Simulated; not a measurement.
Rh3+, 42 electrons, occupied as [Kr] 4d5.5 5p0.5 (fractional occupations, a model configuration). All-electron calculation, scalar-relativistic Kohn-Sham, PBEsol, spin-polarised, spherical densities, point nucleus; open shells are filled with parallel spins first (spin-orbit coupling, left out, can overturn this in heavy ions). Program: a radial shooting solver on a logarithmic mesh with Libxc functionals.

Unscreened Slater integrals over Kohn-Sham orbitals (hartree). They are taken over the spin-up orbitals. Empty in this configuration: 5s.

integral,value
"F0(5p,5p)",0.32443
"F2(5p,5p)",0.17627
"F0(5p,4d)",0.39712
"F2(5p,4d)",0.12846
"G1(5p,4d)",0.050864
"G3(5p,4d)",0.045071
"F0(5p,4p)",0.40940
"F2(5p,4p)",0.10396
"G0(5p,4p)",0.022051
"G2(5p,4p)",0.028638
"F0(5p,4s)",0.41337
"G1(5p,4s)",0.030962
"F0(5p,5s)",0.34662
"G1(5p,5s)",0.22946
"F0(4d,4d)",0.67398
"F2(4d,4d)",0.34113
"F4(4d,4d)",0.22456
"F0(4d,4p)",0.74612
"F2(4d,4p)",0.37237
"G1(4d,4p)",0.46873
"G3(4d,4p)",0.28768
"F0(4d,4s)",0.76969
"G2(4d,4s)",0.34524
"F0(4d,5s)",0.44881
"G2(4d,5s)",0.078526
"F0(4p,4p)",0.84812
"F2(4p,4p)",0.44636
"F0(4p,4s)",0.88373
"G1(4p,4s)",0.60076
"F0(4p,5s)",0.46563
"G1(4p,5s)",0.037322
"F0(4s,4s)",0.92493
"F0(4s,5s)",0.47080
"G0(4s,5s)",0.024942
"F0(5s,5s)",0.37625

Derived for the open shells (J is the average intra-shell exchange parameter used in DFT+U). 4d: Racah B = F2/49 - 5 F4/441 = 0.004416 hartree, C = 35 F4/441 = 0.01782 hartree, C/B = 4.04, F4/F2 = 0.658, J = (F2 + F4)/14 = 0.04041 hartree. 5p: J = F2/5 = 0.03525 hartree.

Timing: the run behind this needed 0.22 s on one thread (processor not recorded).
